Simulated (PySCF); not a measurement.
The aim was a calculation of C4H9NO, charge -1, doublet, geometry from GFN2-xTB (a state made from the parent by changing its charge; the spin is typed, not shown lowest) (in this run its highest filled SCF level lies above zero, so its values depend strongly on the basis, on diffuse functions most of all) with PBE/STO-3G (PySCF).

Input for PySCF:
```python
from pyscf import gto, scf, dft

mol = gto.Mole()
mol.atom = '''
    C    -1.328049    0.286547   -0.997394
    N    -0.547166    0.483784    0.214358
    C    -1.273710   -0.027654    1.354595
    C     0.786134   -0.174159    0.135775
    C     1.785284    0.758360   -0.530037
    O     0.853732   -1.463582   -0.026328
    H    -2.295081    0.805762   -0.921125
    H    -0.773652    0.705456   -1.837551
    H    -1.520227   -0.779714   -1.204859
    H    -0.693187    0.178023    2.255152
    H    -1.441276   -1.116747    1.296967
    H    -2.249950    0.470507    1.436966
    H     2.796625    0.382958   -0.361756
    H     1.657612    0.856157   -1.627771
    H     1.701478    1.761201   -0.103538
'''
mol.basis = 'sto-3g'
mol.charge = -1
mol.verbose = 3
mol.build()

mf = dft.UKS(mol)
mf.xc = 'pbe'
mf.kernel()
```

Output, abridged:

```
Traceback (most recent call last):
  File "input.py", line 24, in <module>
  File "site-packages/pyscf/gto/mole.py", line 2604, in build
  File "site-packages/pyscf/gto/mole.py", line 2392, in nelec
RuntimeError: Electron number 49 and spin 0 are not consistent
Note mol.spin = 2S = Nalpha - Nbeta, not 2S+1
```

Problem. Find the mistake and give the fix.

Solution. spin was left out for an open shell. The run stops with an error: `RuntimeError: Electron number 49 and spin 0 are not consistent`. Mend: spin=1.
```diff
 mol.charge = -1
+mol.spin = 1
 mol.build()
```
The mended run converges to -283.57861 Eh.
